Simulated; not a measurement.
Results of a calculation; reference values are marked as such.
Species: the phosphorus ion P4+. Configuration: [Ne] 3s1 (the NIST ground configuration). Level of theory: non-relativistic Kohn-Sham, B86b exchange with PBE correlation, spin-polarised, spherical densities, point nucleus; open shells are filled with parallel spins first (a radial shooting solver on a logarithmic mesh with Libxc functionals).

Local quantities along the radius. ELF = 1/(1 + alpha^2) is the electron localisation function; alpha = (tau - tau_W)/tau_unif compares the Pauli kinetic energy density with that of the uniform gas (summed over spins); 4 pi r^2 rho is in e/bohr; s = |grad rho|/(2 (3 pi^2)^(1/3) rho^(4/3)) is the reduced gradient; r v_xc is r times the local exchange-correlation potential of spin up (hartree bohr).

r (bohr),ELF,alpha,4 pi r^2 rho,s,r v_xc
0.004743,1.000,0.009464,0.5370,0.3921,-0.09522
0.005981,1.000,0.009950,0.8229,0.3969,-0.1097
0.007543,1.000,0.01060,1.249,0.4030,-0.1275
0.009513,1.000,0.01148,1.872,0.4108,-0.1491
0.012,1.000,0.01270,2.763,0.4209,-0.1751
0.01525,1.000,0.01451,4.051,0.4343,-0.2071
0.01923,1.000,0.01709,5.719,0.4512,-0.2432
0.02426,1.000,0.02101,7.827,0.4733,-0.2844
0.03059,0.999,0.02731,10.31,0.5024,-0.3299
0.03858,0.999,0.03803,12.93,0.5409,-0.3779
0.04904,0.997,0.05867,15.36,0.5941,-0.4271
0.06185,0.990,0.09933,16.82,0.6624,-0.4694
0.07799,0.965,0.1898,16.89,0.7491,-0.5010
0.09836,0.858,0.4076,15.43,0.8438,-0.5178
0.124,0.545,0.9142,13.07,0.8935,-0.5217
0.1564,0.258,1.695,11.13,0.7737,-0.5156
0.1989,0.236,1.797,10.98,0.4678,-0.5278
0.2508,0.459,1.085,12.83,0.2986,-0.6514
0.3163,0.733,0.6040,15.16,0.3329,-0.7772
0.3989,0.849,0.4224,15.68,0.4617,-0.8539
0.503,0.868,0.3891,13.18,0.6516,-0.8621
0.6344,0.806,0.4912,8.652,0.9346,-0.7936
0.8064,0.491,1.018,4.261,1.355,-0.6811
1.017,0.142,2.455,1.879,1.596,-0.5954
1.283,0.281,1.598,1.079,1.183,-0.5881
1.617,0.901,0.3306,0.7859,1.272,-0.6413
2.04,0.996,0.06357,0.4376,2.155,-0.5202
2.572,1.000,0.01392,0.1466,4.159,-0.4502
3.27,1.000,0.003263,0.02404,9.811,-0.3518
4.124,1.000,0.0008808,0.001862,28.56,-0.2058

On this mesh the ELF has minima near r = 0.18, 1.1 bohr, which separate the shells, and maxima near 0.50 (0.87).

Self-consistent cycle (total energy in hartree, residual of the potential): 1: -334.874466, 7e+00; 2: -336.261259, 4e+00; 3: -337.139588, 2e-01; 4: -337.143547, 2e-01; 5: -337.146016, 2e-02; 6: -337.146056, 1e-03; 7: -337.146056, 3e-04; 8: -337.146056, 8e-06; 9: -337.146056, 4e-06; 10: -337.146056, 2e-06; 11: -337.146056, 8e-08; 12: -337.146056, 8e-09; 13: -337.146056, 4e-09; 14: -337.146056, 7e-10.

Time and hardware: the calculation behind this took 0.12 s (wall time) on one thread (processor not recorded).
